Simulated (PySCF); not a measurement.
Isomers of C5H13OPSi, mass 148.047 u with the commonest isotopes. The calculation used PBE0-D3(BJ)/def2-SVP geometry optimisation, gas phase in PySCF. One conformer each, none proved a minimum here; rigid rotors.

Problem. Order these by rotational constant B, smallest first.
A. `[CH3:1][SiH2:2][P:3]1[CH2:4][CH2:5][O:6][CH2:7][CH2:8]1` with C1–Si2–P3–C4 168°, Si2–P3–C4–C5 -153°, P3–C4–C5–O6 63°, C4–C5–O6–C7 -68°, C5–O6–C7–C8 68°
B. `[SiH3:1][CH2:2][P:3]1[CH2:4][CH2:5][O:6][CH2:7][CH2:8]1` with Si1–C2–P3–C4 -171°, C2–P3–C4–C5 156°, P3–C4–C5–O6 -64°, C4–C5–O6–C7 67°, C5–O6–C7–C8 -66°
C. `[CH3:1][Si@H:2]1[CH2:3][CH2:4][P@H:5](=[O:6])[CH2:7][CH2:8]1` with C1–Si2–C3–C4 173°, Si2–C3–C4–P5 -58°, C3–C4–P5–O6 -176°, C4–P5–C7–C8 -57°

Solution. B (758.6 MHz), A (826.8 MHz), C (871.9 MHz).

Problem. Order these by rotational constant A, smallest first.
A. `[SiH3:1][CH2:2][P:3]1[CH2:4][CH2:5][O:6][CH2:7][CH2:8]1` with Si1–C2–P3–C4 -171°, C2–P3–C4–C5 156°, P3–C4–C5–O6 -64°, C4–C5–O6–C7 67°, C5–O6–C7–C8 -66°
B. `[CH3:1][Si@H:2]1[CH2:3][CH2:4][P@H:5](=[O:6])[CH2:7][CH2:8]1` with C1–Si2–C3–C4 173°, Si2–C3–C4–P5 -58°, C3–C4–P5–O6 -176°, C4–P5–C7–C8 -57°
C. `[CH3:1][SiH2:2][P:3]1[CH2:4][CH2:5][O:6][CH2:7][CH2:8]1` with C1–Si2–P3–C4 168°, Si2–P3–C4–C5 -153°, P3–C4–C5–O6 63°, C4–C5–O6–C7 -68°, C5–O6–C7–C8 68°

Solution. C (2954 MHz), B (3043 MHz), A (3263 MHz).

Problem. Order these by radius of gyration √(Σ m r²/M), largest first.
A. `[CH3:1][Si@H:2]1[CH2:3][CH2:4][P@H:5](=[O:6])[CH2:7][CH2:8]1` with C1–Si2–C3–C4 173°, Si2–C3–C4–P5 -58°, C3–C4–P5–O6 -176°, C4–P5–C7–C8 -57°
B. `[SiH3:1][CH2:2][P:3]1[CH2:4][CH2:5][O:6][CH2:7][CH2:8]1` with Si1–C2–P3–C4 -171°, C2–P3–C4–C5 156°, P3–C4–C5–O6 -64°, C4–C5–O6–C7 67°, C5–O6–C7–C8 -66°
C. `[CH3:1][SiH2:2][P:3]1[CH2:4][CH2:5][O:6][CH2:7][CH2:8]1` with C1–Si2–P3–C4 168°, Si2–P3–C4–C5 -153°, P3–C4–C5–O6 63°, C4–C5–O6–C7 -68°, C5–O6–C7–C8 68°

Solution. B (2.311 Å), C (2.239 Å), A (2.203 Å).

```json
{"SMILES": "C[SiH2]P1CCOCC1", "point group": "C1", "Ia (u·Å²)": "171.09", "Ib (u·Å²)": "611.24", "Ic (u·Å²)": "701.63", "κ": "-0.90", "μa (D)": "0.81", "μb (D)": "0.44", "μc (D)": "0.00"}
{"SMILES": "[SiH3]CP1CCOCC1", "point group": "C1", "Ia (u·Å²)": "154.89", "Ib (u·Å²)": "666.17", "Ic (u·Å²)": "760.24", "κ": "-0.93", "μa (D)": "0.22", "μb (D)": "0.61", "μc (D)": "0.55"}
{"SMILES": "C[Si@H]1CC[P@H](=O)CC1", "point group": "Cs", "Ia (u·Å²)": "166.07", "Ib (u·Å²)": "579.62", "Ic (u·Å²)": "691.94", "κ": "-0.88", "μa (D)": "4.69", "μb (D)": "0.02", "μc (D)": "0.84"}
```

Time and hardware: 3 timed runs behind this (PBE0-D3(BJ)/def2-SVP geometry optimisation; inputs of 21 atoms) took 62 s to 3.7 min of wall time each, on one thread of various AMD EPYC and Arm Neoverse processors. The hosts were shared with other jobs.
